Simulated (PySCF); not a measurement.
Screening by computed properties: pick the candidate that meets the target.

Species are written as SMILES; each is one conformer at its optimised geometry, gas phase, non-relativistic unless stated; the electronic structure was computed with PySCF and density fitting.

The conformers computed, where there is a choice (atom-mapped SMILES and torsion angles):
- `[CH2:1]=[CH:2][CH2:3][Si@@H:4]([F:5])[C:6]([F:7])([F:8])[Cl:9]`: C1–C2–C3–Si4 112°, C2–C3–Si4–F5 65°, C3–Si4–C6–F7 68°
- `[CH3:1][O:2][Si@@H:3]([NH2:4])[SiH2:5][NH2:6]`: C1–O2–Si3–N4 -68°, O2–Si3–Si5–N6 -68°, H–N4–Si3–O2 180°, H–N4–Si3–O2 -44°, H–N6–Si5–Si3 -40°, H–N6–Si5–Si3 -178°
- `[CH3:1][NH:2][Si@H:3]([OH:4])[NH:5][SiH3:6]`: C1–N2–Si3–O4 -50°, N2–Si3–N5–Si6 173°, H–O4–Si3–N2 -63°
- `[N:1]#[C:2][SiH2:3]/[CH:4]=[C:5](/[F:6])[C:7]#[N:8]`: C2–Si3–C4–C5 -152°
- `[N:1]#[C:2]/[CH:3]=[C:4](\[C:5]#[N:6])[SiH2:7][F:8]`: C3–C4–Si7–F8 0°
- `[F:1][C:2]([F:3])([F:4])[Si@H:5]1[CH2:6][C@H:7]([Cl:8])[CH2:9]1`: F1–C2–Si5–C6 -165°
- `[CH3:1][N:2]([SiH3:3])[Si@@H:4]([NH2:5])[OH:6]`: C1–N2–Si4–N5 -151°, H–N5–Si4–N2 -48°, H–N5–Si4–N2 179°, H–O6–Si4–N2 -71°
- `[F:1][C:2]([F:3])([F:4])[CH2:5][C@:6]1([Cl:7])[CH2:8][SiH2:9]1`: F1–C2–C5–C6 -54°, C2–C5–C6–Cl7 -73°
- `[CH3:1][NH:2][Si@H:3]([OH:4])[SiH2:5][NH2:6]`: C1–N2–Si3–O4 174°, N2–Si3–Si5–N6 73°, H–O4–Si3–N2 -51°, H–N6–Si5–Si3 -175°, H–N6–Si5–Si3 48°
- `[NH2:1][Si:2]([NH2:3])([OH:4])[CH2:5][SiH3:6]`: N1–Si2–C5–Si6 -67°, H–N1–Si2–N3 -64°, H–N1–Si2–N3 165°, H–N3–Si2–N1 69°, H–N3–Si2–N1 -64°, H–O4–Si2–N1 -175°

(1) Wanted: HOMO energy between -9.7 eV and -8.4 eV (CAM-B3LYP/def2-SVPD) and smallest rotational constant below 0.9 GHz (GFN2-xTB), at GFN2-xTB geometries. Which candidate meets both?
A. `N#C/C=C(\C#N)[SiH2]F`
B. `N([Si@@H](N[SiH3])O)C`
C. `C=CC[Si@@H](F)C(F)(F)Cl`
D. `CO[Si@@H](N)[SiH2]N`
E. `N#C[SiH2]/C=C(/F)C#N`

(2) Wanted: electronic spatial extent ⟨r²⟩ about the centre of nuclear charge above 1500 bohr² (CAM-B3LYP/def2-SVPD) and dipole moment below 2 D (CAM-B3LYP/def2-SVPD), at GFN2-xTB geometries. Which candidate meets both?
A. `N#C/C=C(\C#N)[SiH2]F`
B. `N#C[SiH2]/C=C(/F)C#N`
C. `FC(F)(F)C[C@]1(Cl)C[SiH2]1`
D. `FC(F)(F)[Si@H]1C[C@H](Cl)C1`
E. `CO[Si@@H](N)[SiH2]N`
F. `C=CC[Si@@H](F)C(F)(F)Cl`
G. `CN([SiH3])[Si@@H](N)O`

(3) Wanted: lowest triplet excitation (Tamm–Dancoff) between 3.3 eV and 4 eV (TDA CAM-B3LYP/def2-SVPD) and HOMO–LUMO gap below 9 eV (CAM-B3LYP/def2-SVPD), at GFN2-xTB geometries. Which candidate meets both?
A. `N#C[SiH2]/C=C(/F)C#N`
B. `FC(F)(F)[Si@H]1C[C@H](Cl)C1`
C. `C=CC[Si@@H](F)C(F)(F)Cl`
D. `N#C/C=C(\C#N)[SiH2]F`
E. `N[Si](N)(O)C[SiH3]`
F. `CO[Si@@H](N)[SiH2]N`
G. `[Si@H]([SiH2]N)(O)NC`

## Answers

(1) C. Computed values:
| species | HOMO energy | smallest rotational constant |
| --- | --- | --- |
| N#C[SiH2]/C=C(/F)C#N | -10.30 eV | 0.710 GHz |
| N#C/C=C(\C#N)[SiH2]F | -10.17 eV | 0.797 GHz |
| C=CC[Si@@H](F)C(F)(F)Cl | -9.13 eV | 0.547 GHz |
| CO[Si@@H](N)[SiH2]N | -8.49 eV | 1.331 GHz |
| N([Si@@H](N[SiH3])O)C | -8.30 eV | 0.983 GHz |

(2) D. Computed values:
```
                    species  electronic spatial extent ⟨r²⟩ about the centre of nuclear charge  dipole moment
      CN([SiH3])[Si@@H](N)O                                                         1025 bohr²         1.05 D
        CO[Si@@H](N)[SiH2]N                                                         1043 bohr²         2.23 D
       N#C/C=C(\C#N)[SiH2]F                                                         1292 bohr²         4.85 D
       N#C[SiH2]/C=C(/F)C#N                                                         1441 bohr²         1.70 D
 FC(F)(F)C[C@]1(Cl)C[SiH2]1                                                         1613 bohr²         3.48 D
FC(F)(F)[Si@H]1C[C@H](Cl)C1                                                         2002 bohr²         1.24 D
    C=CC[Si@@H](F)C(F)(F)Cl                                                         2019 bohr²         2.84 D
```

(3) A. Computed values:
```
                    species  lowest triplet excitation (Tamm–Dancoff)  HOMO–LUMO gap
       N#C/C=C(\C#N)[SiH2]F                                   3.07 eV        7.94 eV
       N#C[SiH2]/C=C(/F)C#N                                   3.56 eV        8.76 eV
    C=CC[Si@@H](F)C(F)(F)Cl                                   4.36 eV        9.44 eV
       [Si@H]([SiH2]N)(O)NC                                   5.05 eV        8.48 eV
        CO[Si@@H](N)[SiH2]N                                   5.51 eV        9.16 eV
         N[Si](N)(O)C[SiH3]                                   6.25 eV        9.55 eV
FC(F)(F)[Si@H]1C[C@H](Cl)C1                                   6.68 eV       10.56 eV
```

Run times: 10 timed runs behind this (TDDFT CAM-B3LYP/def2-SVPD; inputs of 11 to 16 atoms) needed 32 s to 2.4 min of wall time each (median 77 s), on one thread of Arm Neoverse N1 or Arm Neoverse V2. The hosts were shared, so the times are rough.
